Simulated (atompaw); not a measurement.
californium: PAW (atompaw) pseudisation with PBEsol, scalar-relativistic reference atom.

```
Element                 : californium
Generator               : atompaw 4.2.0.5
Type                    : PAW
Functional              : PBEsol
Relativity              : scalar-relativistic
Frozen core             : [Xe] 4f14 5d10 6s2
Valence charge          : 18
Reference configuration : 5f10 6p6 6d1 7s1 7p0
Partial waves           : 7s (bound): rc 3.00 bohr; 7s channel at 3.2 Ry: rc 3.00 bohr; 6p (bound): rc 3.00 bohr; 7p (bound, empty): rc 2.95 bohr; 6d (bound): rc 3.00 bohr; 6d channel at 2.85 Ry: rc 3.00 bohr; 5f (bound): rc 1.10 bohr; 5f channel at 0.7 Ry: rc 1.10 bohr
Local potential         : troulliermartins scheme with l = 4 at 0 Ry, radius 2.65 bohr
Core correction         : smooth core density matched at 2.85 bohr
Augmentation charge     : sinc compensation charge, radius 2.80 bohr; PAW radius 3.00 bohr; waves and projectors: custom polynom gramschmidtortho
```

All-electron outer shells of the reference configuration (PBEsol, scalar-relativistic, ld1.x):

```tsv
shell	level (eV)	outermost node (bohr)	outermost maximum (bohr)
5d	-126.25	0.39	0.71
6s	-56.19	0.69	1.18
6p	-24.04	0.79	1.44
7s	-4.03	1.56	3.29
5f	-3.93	0.38	0.87
7p	-0.98	2.06	5.16
6d	-0.81	0.95	2.44
```

Results:

```
Cutoffs needed                                           : 160 Ry and 260 Ry (the cutoffs (Ry, on a coarse ladder) from which the occupation-weighted sum of valence levels, in a spherical-Bessel basis at the reference potential, stays within 10 and 1 mRy of its value at 400 Ry)
Ghost test                                               : ghost state, extra bound levels that the all-electron valence spectrum of the same l lacks: s at -373.4 eV; a true bound ghost makes a file unfit for plane-wave use (spherical-Bessel basis up to 400 Ry, 20 bohr box)
Lowest eigenvalue of the overlap operator                : 0.02 (s channel)
Overlap eigenvalues printed by atompaw (projector basis) : 0.00536, 1.18, 1.74, 2.67, 3.62, 16.7, 180, 893
Share of each valence orbital outside the PAW sphere     : 7s 73 %, 6p 3 %, 7p 96 %, 6d 62 %, 5f 2 %
```

Generation and tests took about 67 s on one core of a shared server CPU.
